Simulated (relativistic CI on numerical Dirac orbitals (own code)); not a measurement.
## Slater and spin-orbit integrals, Np⁶⁵⁺

Computed by Dirac-Coulomb-Breit CI, orbitals from a KLI potential per configuration, a model potential for QED, unscaled Slater integrals (own radial code, finite nucleus).

Slater integrals F^k, G^k are unscaled and averaged over j, outside the closed core [Ne]; ζ comes from projecting the Hamiltonian with its Breit term on Σ l·s of the shell.

- 3s²3p⁶3d⁹4s: ζ(3d) = 640010, G^2(3d,4s) = 87238 cm⁻¹; <r>(3d) = 0.1312, <r^2>(3d) = 0.01997, <r>(4s) = 0.2773, <r^2>(4s) = 0.08685 (bohr units).
- 3s²3p⁶3d⁹4p: ζ(3d) = 640120, F^2(3d,4p) = 260540, G^1(3d,4p) = 83308, G^3(3d,4p) = 85117, ζ(4p) = 1.8763e+06 cm⁻¹; <r>(3d) = 0.1312, <r^2>(3d) = 0.01997, <r>(4p) = 0.287, <r^2>(4p) = 0.09374 (bohr units).
- 3s²3p⁶3d⁹4d: ζ(3d) = 639940, F^2(3d,4d) = 279020, F^4(3d,4d) = 143860, G^0(3d,4d) = 86350, G^2(3d,4d) = 112760, G^4(3d,4d) = 89872, ζ(4d) = 230560 cm⁻¹; <r>(3d) = 0.1312, <r^2>(3d) = 0.01998, <r>(4d) = 0.2829, <r^2>(4d) = 0.09174 (bohr units).

Averages of the first 10 configurations, taken without configuration mixing, which lowers the lowest level and can move excited configurations by several eV; other configurations of the list can lie among them:

```tsv
Configuration	Parity	States	Average energy above the lowest level (eV)
3s²3p⁶3d¹⁰	even	1	0.4
3s²3p⁶3d⁹4s	even	20	2837.1
3s²3p⁶3d⁹4p	odd	60	3217.4
3s²3p⁶3d⁹4d	even	100	3587.6
3s²3p⁵3d¹⁰4s	odd	12	3813.1
3s²3p⁶3d⁹4f	odd	140	3846.7
3s²3p⁵3d¹⁰4p	even	36	4193.7
3s²3p⁶3d⁸4s²	even	45	5723.3
3s²3p⁶3d⁸4s4p	odd	540	6094.9
3s²3p⁵3d¹⁰4d	odd	60	4562.8
```

Run time: the run behind this needed 1 s (wall time) on one thread (processor not recorded).
